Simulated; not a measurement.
H4NSi, SMILES `[NH+][SiH3]` (charge 1, multiplicity 3).

Z-matrix (Å, degrees):
```
Si
H 1 1.4803
H 1 1.4803 2 116.75
H 1 1.4803 2 116.76 3 144.97
N 1 1.8078 2 100.52 3 -107.52
H 5 1.0264 4 144.93 1 179.93
```
Charge +1, spin multiplicity 3.

Frozen-core energies in cc-pVDZ from the program at a geometry from PBE0-D3(BJ)/def2-TZVP; the HF reference has <S^2> = 2.02 and the T1 diagnostic is 0.022.

| level | energy (Ha) |
|---|---|
| HF | -345.37608 |
| MP2 | -345.57236 |
| CCSD | -345.61611 |
| CCSD(T) | -345.62087 |

**Question.** Estimate the energies of CCSDT and CCSDT(Q), and give each level's difference from CCSDT(Q).

**Answer.** 
```json
[
 {"level": "MP2", "energy (Ha)": "-345.57236", "difference from CCSDT(Q) (mHa)": "49.87"},
 {"level": "CCSD", "energy (Ha)": "-345.61611", "difference from CCSDT(Q) (mHa)": "6.12"},
 {"level": "CCSD(T)", "energy (Ha)": "-345.62087", "difference from CCSDT(Q) (mHa)": "1.36"},
 {"level": "CCSDT", "energy (Ha)": "-345.62199", "difference from CCSDT(Q) (mHa)": "0.24"},
 {"level": "CCSDT(Q)", "energy (Ha)": "-345.62223", "difference from CCSDT(Q) (mHa)": "0.00"}
]
```
